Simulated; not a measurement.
Molecular dynamics of C₂HTe

The input (input.yaml):

```yaml
crystal:
  periodic: [false, false, false]
  atoms:
    - { symbol: C, position_ang: [-0.547606, -0.568549, 0.888824] }
    - { symbol: C, position_ang: [-0.344232, 0.192127, -0.160014] }
    - { symbol: Te, position_ang: [1.628645, -0.481465, 0.197954] }
    - { symbol: H, position_ang: [-0.736807, 0.857887, -0.926774] }
magnetization:
  spin_polarized: true
  initial_magnetization: 1
basis:
  gaussian: { orbitals: def2-SVP }
hamiltonian:
  xc: pbe0
  dispersion: d4
md:
  timestep: 0.5
  n_steps: 100
  ensemble: nvt_nose_hoover
  temperature: 300.0
  initial_velocities: maxwell_boltzmann
  seed: 815691
  nose_hoover: { tau: 50.0, chain_length: 3 }
  temperature_schedule:
    - { n_steps: 25, end_temperature: 300.0 }
    - { n_steps: 75, end_temperature: 75.0 }
```

Launched with:

```bash
$ dft run input.yaml --threads 1 --pin off --max-ram 2048MiB --backend cpu --events-out ev --progress --plain --runs-dir out
```

It starts from a relaxed structure.

Output, in part (one step line in 2, the closing report, with atoms numbered from 0):

```
md step     0: t =     0.00 fs  T =   300.0 K (target 300.0 K)  F+E_penalty+E_count = -9375.52694904 eV  E_kin = 0.077556 eV  conserved = -9375.44939304 eV  (50 SCF iters)
md step     2: t =     1.00 fs  T =   292.4 K (target 300.0 K)  F+E_penalty+E_count = -9375.52497961 eV  E_kin = 0.075591 eV  conserved = -9375.44938896 eV  (36 SCF iters)
md step     4: t =     2.00 fs  T =   271.0 K (target 300.0 K)  F+E_penalty+E_count = -9375.51943459 eV  E_kin = 0.070066 eV  conserved = -9375.44937042 eV  (36 SCF iters)
md step     6: t =     3.00 fs  T =   240.5 K (target 300.0 K)  F+E_penalty+E_count = -9375.51150937 eV  E_kin = 0.062173 eV  conserved = -9375.44934525 eV  (35 SCF iters)
md step     8: t =     4.00 fs  T =   206.9 K (target 300.0 K)  F+E_penalty+E_count = -9375.50277721 eV  E_kin = 0.053476 eV  conserved = -9375.44932495 eV  (33 SCF iters)
md step    10: t =     5.00 fs  T =   175.0 K (target 300.0 K)  F+E_penalty+E_count = -9375.49449706 eV  E_kin = 0.045231 eV  conserved = -9375.44931540 eV  (37 SCF iters)
md step    12: t =     6.00 fs  T =   147.1 K (target 300.0 K)  F+E_penalty+E_count = -9375.48726526 eV  E_kin = 0.038036 eV  conserved = -9375.44931350 eV  (35 SCF iters)
md step    14: t =     7.00 fs  T =   123.8 K (target 300.0 K)  F+E_penalty+E_count = -9375.48119749 eV  E_kin = 0.032012 eV  conserved = -9375.44931322 eV  (37 SCF iters)
md step    16: t =     8.00 fs  T =   105.0 K (target 300.0 K)  F+E_penalty+E_count = -9375.47628757 eV  E_kin = 0.027153 eV  conserved = -9375.44931304 eV  (35 SCF iters)
md step    18: t =     9.00 fs  T =    90.6 K (target 300.0 K)  F+E_penalty+E_count = -9375.47251334 eV  E_kin = 0.023433 eV  conserved = -9375.44931522 eV  (36 SCF iters)
md step    20: t =    10.00 fs  T =    80.1 K (target 300.0 K)  F+E_penalty+E_count = -9375.46972632 eV  E_kin = 0.020704 eV  conserved = -9375.44931900 eV  (35 SCF iters)
md step    22: t =    11.00 fs  T =    72.5 K (target 300.0 K)  F+E_penalty+E_count = -9375.46770219 eV  E_kin = 0.018747 eV  conserved = -9375.44931917 eV  (35 SCF iters)
md step    24: t =    12.00 fs  T =    67.9 K (target 300.0 K)  F+E_penalty+E_count = -9375.46643439 eV  E_kin = 0.017559 eV  conserved = -9375.44931280 eV  (33 SCF iters)
md step    26: t =    13.00 fs  T =    67.7 K (target 298.5 K)  F+E_penalty+E_count = -9375.46629914 eV  E_kin = 0.017514 eV  conserved = -9375.44930409 eV  (35 SCF iters)
md step    28: t =    14.00 fs  T =    74.0 K (target 292.5 K)  F+E_penalty+E_count = -9375.46781294 eV  E_kin = 0.019128 eV  conserved = -9375.44930056 eV  (34 SCF iters)
md step    30: t =    15.00 fs  T =    87.5 K (target 286.5 K)  F+E_penalty+E_count = -9375.47118457 eV  E_kin = 0.022619 eV  conserved = -9375.44930574 eV  (33 SCF iters)
md step    32: t =    16.00 fs  T =   107.0 K (target 280.5 K)  F+E_penalty+E_count = -9375.47608088 eV  E_kin = 0.027668 eV  conserved = -9375.44931728 eV  (35 SCF iters)
md step    34: t =    17.00 fs  T =   129.8 K (target 274.5 K)  F+E_penalty+E_count = -9375.48176469 eV  E_kin = 0.033555 eV  conserved = -9375.44933014 eV  (37 SCF iters)
md step    36: t =    18.00 fs  T =   152.5 K (target 268.5 K)  F+E_penalty+E_count = -9375.48737829 eV  E_kin = 0.039432 eV  conserved = -9375.44934262 eV  (35 SCF iters)
md step    38: t =    19.00 fs  T =   171.9 K (target 262.5 K)  F+E_penalty+E_count = -9375.49207014 eV  E_kin = 0.044445 eV  conserved = -9375.44935549 eV  (35 SCF iters)
md step    40: t =    20.00 fs  T =   184.7 K (target 256.5 K)  F+E_penalty+E_count = -9375.49499536 eV  E_kin = 0.047742 eV  conserved = -9375.44936635 eV  (35 SCF iters)
md step    42: t =    21.00 fs  T =   188.2 K (target 250.5 K)  F+E_penalty+E_count = -9375.49548864 eV  E_kin = 0.048647 eV  conserved = -9375.44936833 eV  (36 SCF iters)
md step    44: t =    22.00 fs  T =   182.0 K (target 244.5 K)  F+E_penalty+E_count = -9375.49345960 eV  E_kin = 0.047053 eV  conserved = -9375.44935716 eV  (36 SCF iters)
md step    46: t =    23.00 fs  T =   168.8 K (target 238.5 K)  F+E_penalty+E_count = -9375.48961392 eV  E_kin = 0.043641 eV  conserved = -9375.44933746 eV  (37 SCF iters)
md step    48: t =    24.00 fs  T =   153.2 K (target 232.5 K)  F+E_penalty+E_count = -9375.48515781 eV  E_kin = 0.039595 eV  conserved = -9375.44931935 eV  (35 SCF iters)
md step    50: t =    25.00 fs  T =   139.3 K (target 226.5 K)  F+E_penalty+E_count = -9375.48119161 eV  E_kin = 0.036009 eV  conserved = -9375.44930912 eV  (36 SCF iters)
md step    52: t =    26.00 fs  T =   129.6 K (target 220.5 K)  F+E_penalty+E_count = -9375.47833523 eV  E_kin = 0.033509 eV  conserved = -9375.44930488 eV  (34 SCF iters)
md step    54: t =    27.00 fs  T =   125.2 K (target 214.5 K)  F+E_penalty+E_count = -9375.47683044 eV  E_kin = 0.032356 eV  conserved = -9375.44930236 eV  (33 SCF iters)
md step    56: t =    28.00 fs  T =   126.4 K (target 208.5 K)  F+E_penalty+E_count = -9375.47678769 eV  E_kin = 0.032671 eV  conserved = -9375.44930263 eV  (34 SCF iters)
md step    58: t =    29.00 fs  T =   133.1 K (target 202.5 K)  F+E_penalty+E_count = -9375.47813689 eV  E_kin = 0.034396 eV  conserved = -9375.44931003 eV  (34 SCF iters)
md step    60: t =    30.00 fs  T =   143.4 K (target 196.5 K)  F+E_penalty+E_count = -9375.48040287 eV  E_kin = 0.037074 eV  conserved = -9375.44932252 eV  (34 SCF iters)
md step    62: t =    31.00 fs  T =   154.6 K (target 190.5 K)  F+E_penalty+E_count = -9375.48283111 eV  E_kin = 0.039965 eV  conserved = -9375.44933074 eV  (35 SCF iters)
md step    64: t =    32.00 fs  T =   164.7 K (target 184.5 K)  F+E_penalty+E_count = -9375.48492240 eV  E_kin = 0.042574 eV  conserved = -9375.44932855 eV  (34 SCF iters)
md step    66: t =    33.00 fs  T =   174.1 K (target 178.5 K)  F+E_penalty+E_count = -9375.48678546 eV  E_kin = 0.045003 eV  conserved = -9375.44932022 eV  (35 SCF iters)
md step    68: t =    34.00 fs  T =   184.6 K (target 172.5 K)  F+E_penalty+E_count = -9375.48889691 eV  E_kin = 0.047717 eV  conserved = -9375.44931487 eV  (34 SCF iters)
md step    70: t =    35.00 fs  T =   197.4 K (target 166.5 K)  F+E_penalty+E_count = -9375.49156400 eV  E_kin = 0.051024 eV  conserved = -9375.44931674 eV  (34 SCF iters)
md step    72: t =    36.00 fs  T =   212.0 K (target 160.5 K)  F+E_penalty+E_count = -9375.49465535 eV  E_kin = 0.054796 eV  conserved = -9375.44932259 eV  (34 SCF iters)
md step    74: t =    37.00 fs  T =   226.8 K (target 154.5 K)  F+E_penalty+E_count = -9375.49777241 eV  E_kin = 0.058640 eV  conserved = -9375.44932772 eV  (34 SCF iters)
md step    76: t =    38.00 fs  T =   240.4 K (target 148.5 K)  F+E_penalty+E_count = -9375.50051813 eV  E_kin = 0.062147 eV  conserved = -9375.44933280 eV  (36 SCF iters)
md step    78: t =    39.00 fs  T =   251.0 K (target 142.5 K)  F+E_penalty+E_count = -9375.50248112 eV  E_kin = 0.064885 eV  conserved = -9375.44934176 eV  (34 SCF iters)
md step    80: t =    40.00 fs  T =   256.1 K (target 136.5 K)  F+E_penalty+E_count = -9375.50304456 eV  E_kin = 0.066217 eV  conserved = -9375.44935344 eV  (35 SCF iters)
md step    82: t =    41.00 fs  T =   253.0 K (target 130.5 K)  F+E_penalty+E_count = -9375.50148468 eV  E_kin = 0.065400 eV  conserved = -9375.44935888 eV  (35 SCF iters)
md step    84: t =    42.00 fs  T =   240.1 K (target 124.5 K)  F+E_penalty+E_count = -9375.49746889 eV  E_kin = 0.062078 eV  conserved = -9375.44935119 eV  (35 SCF iters)
md step    86: t =    43.00 fs  T =   219.3 K (target 118.5 K)  F+E_penalty+E_count = -9375.49145812 eV  E_kin = 0.056689 eV  conserved = -9375.44933272 eV  (35 SCF iters)
md step    88: t =    44.00 fs  T =   194.7 K (target 112.5 K)  F+E_penalty+E_count = -9375.48456530 eV  E_kin = 0.050330 eV  conserved = -9375.44931245 eV  (34 SCF iters)
md step    90: t =    45.00 fs  T =   171.1 K (target 106.5 K)  F+E_penalty+E_count = -9375.47802615 eV  E_kin = 0.044239 eV  conserved = -9375.44929692 eV  (36 SCF iters)
md step    92: t =    46.00 fs  T =   152.4 K (target 100.5 K)  F+E_penalty+E_count = -9375.47280336 eV  E_kin = 0.039394 eV  conserved = -9375.44928585 eV  (36 SCF iters)
md step    94: t =    47.00 fs  T =   141.2 K (target 94.5 K)  F+E_penalty+E_count = -9375.46957129 eV  E_kin = 0.036491 eV  conserved = -9375.44927784 eV  (51 SCF iters)
md step    96: t =    48.00 fs  T =   139.3 K (target 88.5 K)  F+E_penalty+E_count = -9375.46879756 eV  E_kin = 0.036015 eV  conserved = -9375.44927610 eV  (36 SCF iters)
md step    98: t =    49.00 fs  T =   147.2 K (target 82.5 K)  F+E_penalty+E_count = -9375.47054560 eV  E_kin = 0.038043 eV  conserved = -9375.44928668 eV  (37 SCF iters)
md step   100: t =    50.00 fs  T =   162.1 K (target 76.5 K)  F+E_penalty+E_count = -9375.47414633 eV  E_kin = 0.041915 eV  conserved = -9375.44930805 eV  (51 SCF iters)
Total energy: -9375.47416439 eV, -344.5423206169 hartree
Atom 0 at    -0.613867    -0.559968     0.886494 Å, force     0.423649    -0.402428     0.441733 eV/Å
Atom 1 at    -0.344256     0.186627    -0.149436 Å, force    -0.199810     0.115370    -0.174352 eV/Å
Atom 2 at     1.635887    -0.481444     0.196703 Å, force    -0.542052     0.115033     0.001295 eV/Å
Atom 3 at    -0.863680     0.818565    -0.866636 Å, force     0.318213     0.172025    -0.268676 eV/Å
Dipole moment:     0.368601     0.224301    -0.395712 e Å
```

The run went to its last step. The conserved energy stayed within 0.029 meV per atom of its start (net change 0.021 meV per atom), so the integration is sound. The schedule's set-point averaged 150 K over the second half and the system 180 K, so it lags behind the ramp. A run of 0.05 ps of so small a system gives no equilibrium averages.

The same pairs are bonded in the first frame and the last. Pairs count as bonded within 1.25 times the sum of covalent radii (0.12 Å more for H–H).

Last frame:

```xyz
4
Properties=species:S:1:pos:R:3
C -0.614 -0.560 0.886
C -0.344 0.187 -0.149
Te 1.636 -0.481 0.197
H -0.864 0.819 -0.867
```

Time of the run: 5.4 min on 1 thread of Arm Neoverse V1, on a shared host, peak memory 0.15 GiB.
